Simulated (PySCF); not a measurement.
Telling isomers of C₈H₁₆ apart by NMR

PySCF 2.14.0 with density-fitted response routines calculation with shielding tensors at PBE0/pcSseg-1 (GIAO) and coordinates at the GFN2-xTB level; averaged over atoms made equivalent by symmetry, fast rotation or ring inversion, no solvent model, one computed conformer, non-relativistic Hamiltonian.

Scale: TMS for 1H, 13C (reference shieldings calculated alike). Where no couplings were computed, multiplicities follow the n + 1 count of equivalent neighbours, and m marks all less simple cases (inequivalent or close neighbours, rings, F or P nearby). Shifts are as computed. Against solution values, carbons near 30 ppm lie about +3 ppm off and those near 130 ppm about +5 ppm. Of 1211 compounds with measured shifts, 218 miss one by over three times the rms of a fit or turn the order of signals round; such compounds aren't used in these exercises.

(1) Tabulate the signals of `C[C@@H]1CCC[C@@H](C)C1`, `C[C@@H]1CCC[C@H](C)C1` and their relative energies.

(2) What is the quickest way to tell C[C@@H]1CCC[C@@H](C)C1 from C[C@@H]1CCC[C@H](C)C1?

Results:

(1) 
```json
{"SMILES": "C[C@@H]1CCC[C@@H](C)C1", "carbon types": "2×CH 4×CH2 2×CH3", "δC": "44.0, 37.1, 30.7, 24.1, 22.8", "δH": "1.68 (m, 2H), 1.57 (m, 2H), 1.55 (m, 2H), 1.28 (m, 2H), 1.13 (m, 2H), 0.99 (d, 6H)", "E rel. (kcal/mol)": "1.7"}
{"SMILES": "C[C@@H]1CCC[C@H](C)C1", "carbon types": "2×CH 4×CH2 2×CH3", "δC": "47.4, 38.6, 36.8, 30.6, 25.5", "δH": "1.82 (m, 1H), 1.66 (m, 2H), 1.63 (m, 1H), 1.30 (m, 1H), 1.21 (m, 2H), 0.96 (d, 6H), 0.71 (m, 2H), 0.44 (m, 1H)", "E rel. (kcal/mol)": "0.0"}
```

Energies are electronic energies at PBE0/pcSseg-1 on these geometries, without zero-point or thermal terms, each for the one conformer computed, which needn't be the lowest.

(2) Both give the same number of carbon signals, with the same numbers of each carbon type, so the positions decide. The first has an sp3 CH2 in a ring at 24.1 ppm, the second an sp3 CH2 in a ring at 30.6 ppm. Their most deshielded carbons lie at 44.0 and 47.4 ppm.

Time and hardware: of two timed runs behind this (PBE0/pcSseg-1 NMR shielding; inputs of 24 atoms), the shorter took 40 s of wall time and the longer 76 s, on one thread (processor not recorded).
